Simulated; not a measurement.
Reactions of C₄H₆O₂ (`CC1(C=O)CO1`).

Isolated molecules relaxed with PBE0-D4/def2-TZVP; ΔE leaves out vibrations. CCSD(T)/CBS is the MP2 limit (def2-TZVPP, def2-QZVPP) plus CCSD(T) − MP2 in def2-TZVPP, frozen cores. This one scheme is used for every species, atoms too. DFT in def2-TZVPP. B3LYP here is the variant with VWN-RPA as its local correlation; programs differ in this. No spin–orbit coupling; open shells (•) take unrestricted orbitals. Spin–orbit coupling would lower the free atoms: a little for C, O. def2 core potentials past Kr. For Ga, In, Sn outer-core shells are correlated without core-valence functions, so the limit isn't a true one: a few kJ/mol of doubt a bond, and 10 to 20 or more in all where bonds break to atoms. Scalar relativity is left out up to krypton. One conformer a species, not always the lowest.

| reaction | B3LYP-D4 (kcal/mol) | ωB97X-V (kcal/mol) | ωB97M-V (kcal/mol) |
| --- | --- | --- | --- |
| `CC1(C=O)CO1` + `[OH][SnH3]` → `O=C[O][SnH3]` + `CC1CO1` | -15.9 | -16.0 | -15.7 |
| `CC1(C=O)CO1` → `C=C(O)CC=O` | -14.0 | -9.5 | -12.0 |
| `CC1(C=O)CO1` + `[SH][GaH][Cl]` → `C[S][GaH][Cl]` + `O=CC1CO1` | 7.8 | 9.0 | 9.1 |
| `CC1(C=O)CO1` + ethylene → `C=CC1(C)CO1` + `C=O` | 7.2 | 7.2 | 7.3 |
| `CC1(C=O)CO1` → `O=CCC1CO1` | 4.6 | 4.3 | 4.4 |
| `CC1(C=O)CO1` + H₂ → `O=CC1CO1` + CH₄ | -11.5 | -10.7 | -10.7 |
| `CC1(C=O)CO1` → 4 C• + 6 H• + 2 O• | 1210.7 | 1215.7 | 1216.6 |
| `CC1(C=O)CO1` + `[SH][InH2]` → `C[S][InH2]` + `O=CC1CO1` | 10.2 | 11.2 | 11.3 |
| `CC1(C=O)CO1` → `C/C=C(\O)C=O` | -15.5 | -9.3 | -11.8 |
| `CC1(C=O)CO1` + H₂ → `CC1CO1` + `C=O` | -2.5 | -2.3 | -2.2 |

Question: Give the CCSD(T)/CBS values in the same order. (An estimate is asked.)

Answer: Computed: -14.4, -12.8, 8.8, 6.5, 4.6, -10.3, 1210.5, 10.8, -12.6, -2.5 kcal/mol.

Largest T1 diagnostic: 0.017, for `O=C[O][SnH3]`.

Wall times of runs on species here (2 to 14 atoms): PBE0-D4/def2-TZVPP single point (17 runs), 0.05 to 6 s each on 2 to 4 threads; CCSD(T)/def2-TZVPP single point (17 runs), 0.1 s to 7.9 min each on 2 to 4 threads, plus one NVIDIA H100 GPU for one of the runs. They ran on various AMD EPYC, Arm Neoverse and Intel Xeon processors (where recorded). Some hosts and some GPUs were shared with other jobs. The program was a development build.
